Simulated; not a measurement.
Triphenylsulfonium pentafluorobenzenesulfonate (C₂₄H₁₅F₅O₃S₂) was relaxed with PBE-D4 (def2-SVP) in these states: charge -1 doublet, neutral singlet. The geometries follow in no particular order.

Single mean-field runs in def2-SVP are fitted with def2-universal-jkfit.

A:

```xyz
49

O     1.7798   -1.7957    1.1303
S     1.2944   -0.9659    2.2787
O     2.3464   -0.2002    2.9998
O     0.0268   -0.2094    2.0134
C     0.7219   -2.2793    3.4818
C     1.1615   -2.3761    4.8105
F     2.0405   -1.5210    5.3436
C     0.6988   -3.4013    5.6584
F     1.1354   -3.4866    6.9278
C    -0.2315   -4.3364    5.1860
F    -0.6781   -5.3132    5.9917
C    -0.6886   -4.2510    3.8614
F    -1.5802   -5.1497    3.4088
C    -0.2167   -3.2226    3.0318
F    -0.6950   -3.1856    1.7818
C    -1.5903    5.0205   -3.1843
C    -1.7703    5.0520   -1.7745
C    -1.5440    3.9165   -1.0030
C    -1.1548    2.6896   -1.6206
S    -0.5434    1.4387   -0.5301
C    -1.2675   -0.1033   -1.2195
C    -0.6724   -1.3258   -0.8692
C    -1.3214   -2.5121   -1.2449
C    -2.5355   -2.4780   -1.9496
C    -3.1195   -1.2422   -2.2780
C    -2.4943   -0.0451   -1.8976
C     1.2124    1.1281   -0.8186
C     1.7163    0.7904   -2.0951
C     3.1031    0.7862   -2.2961
C     3.9799    1.0970   -1.2425
C     3.4615    1.4147    0.0296
C     2.0814    1.4557    0.2407
C    -0.9670    2.6575   -3.0415
C    -1.1896    3.8140   -3.7932
H    -1.7526    5.9252   -3.7891
H    -2.0980    5.9816   -1.2816
H    -1.6639    3.9498    0.0921
H     0.2691   -1.3664   -0.2940
H    -0.8699   -3.4732   -0.9561
H    -3.0354   -3.4168   -2.2359
H    -4.0720   -1.2076   -2.8303
H    -2.9456    0.9326   -2.1251
H     1.0336    0.4816   -2.9000
H     3.5050    0.5139   -3.2856
H     5.0685    1.0702   -1.4054
H     4.1339    1.5916    0.8814
H     1.6729    1.6667    1.2383
H    -0.6935    1.7166   -3.5399
H    -1.0522    3.7735   -4.8868
```

B:

```tsv
atom	x (Å)	y (Å)	z (Å)
O1	-1.9379	-1.4473	0.9465
S2	-2.0581	-1.3843	-0.5452
O3	-3.2934	-0.7494	-1.0679
O4	-0.7871	-0.8986	-1.2191
C5	-2.1228	-3.1513	-1.0620
C6	-3.1592	-3.6930	-1.8420
F7	-4.1890	-2.9668	-2.2749
C8	-3.1546	-5.0548	-2.2021
F9	-4.1500	-5.5586	-2.9416
C10	-2.1039	-5.8885	-1.7939
F11	-2.0967	-7.1792	-2.1378
C12	-1.0595	-5.3613	-1.0166
F13	-0.0546	-6.1553	-0.6246
C14	-1.0785	-4.0044	-0.6646
F15	-0.0566	-3.5509	0.0739
C16	2.7867	5.2215	-0.6841
C17	2.3021	4.6320	-1.8603
C18	1.6403	3.3942	-1.8033
C19	1.4717	2.7619	-0.5615
S20	0.5603	1.1866	-0.6273
C21	1.6720	0.0999	0.3028
C22	1.1369	-0.9548	1.0567
C23	2.0341	-1.8410	1.6728
C24	3.4203	-1.6863	1.5238
C25	3.9298	-0.6322	0.7495
C26	3.0561	0.2716	0.1279
C27	-0.8193	1.5443	0.4688
C28	-0.6931	1.5639	1.8656
C29	-1.8325	1.8349	2.6319
C30	-3.0660	2.0781	2.0052
C31	-3.1696	2.0465	0.6085
C32	-2.0408	1.7773	-0.1768
C33	1.9554	3.3428	0.6233
C34	2.6147	4.5763	0.5540
H35	3.3039	6.1918	-0.7284
H36	2.4369	5.1340	-2.8300
H37	1.2543	2.9196	-2.7187
H38	0.0461	-1.1084	1.1515
H39	1.6258	-2.6768	2.2599
H40	4.1098	-2.3951	2.0070
H41	5.0155	-0.5089	0.6203
H42	3.4553	1.0944	-0.4817
H43	0.2623	1.3275	2.3538
H44	-1.7587	1.8362	3.7295
H45	-3.9607	2.2688	2.6167
H46	-4.1416	2.1887	0.1161
H47	-2.1276	1.6781	-1.2668
H48	1.8246	2.8364	1.5893
H49	2.9968	5.0400	1.4759
```

Q: Judge from the bond lengths which geometry belongs to which state (an estimate).

A: A is the charge -1 doublet (C19–S20 1.769 Å, S2–C5 1.871 Å, C19–C33 1.434 Å); B is the neutral singlet (C19–S20 1.821 Å, S2–C5 1.842 Å, C19–C33 1.405 Å).

At PBE-D4/def2-SVP the highest occupied level of the relaxed charge -1 doublet lies above zero (up to 0.24 eV). By energy differences its removal costs 1.31 eV (each at its own geometry, to the charge 0 singlet, at PBE-D4/def2-SVP); self-interaction error and the lack of diffuse functions both raise the level.

Timing: of two timed runs behind this (PBE-D4/def2-SVP relaxation; inputs of 49 atoms), the shorter took 51 s of wall time and the longer 71 s, on one NVIDIA H100 GPU, with 2 threads of AMD EPYC 7R13. Launch command: `dft run in.yaml --threads 2 --pin off --events-out ev --progress --plain --max-ram 32768MiB --backend cuda --devices 0, --max-vram 18GiB`. The hosts and some GPUs were shared, and the program was a development build.
